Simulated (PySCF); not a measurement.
Caution: this is the triplet of BF2⁻, not its singlet ground state. The highest occupied level lies above zero, so at this level of theory the extra electron is held only by the finite basis, and the values depend on how diffuse that basis is.

Cartesian coordinates (Å):
```xyz
3

F      1.1996    -0.2544     0.0000
B     -0.0007     0.5121     0.0000
F     -1.1989    -0.2577     0.0000
```
Charge -1, spin multiplicity 3.

Task: What is the computed total energy and highest occupied spin orbital (B3LYP-D3(BJ)/def2-TZVPD // B3LYP-D3(BJ)/def2-SVPD (PySCF))?

Result: 
```yaml
total_energy: -6112.73 eV
highest_occupied_spin_orbital: 3.01 eV
```
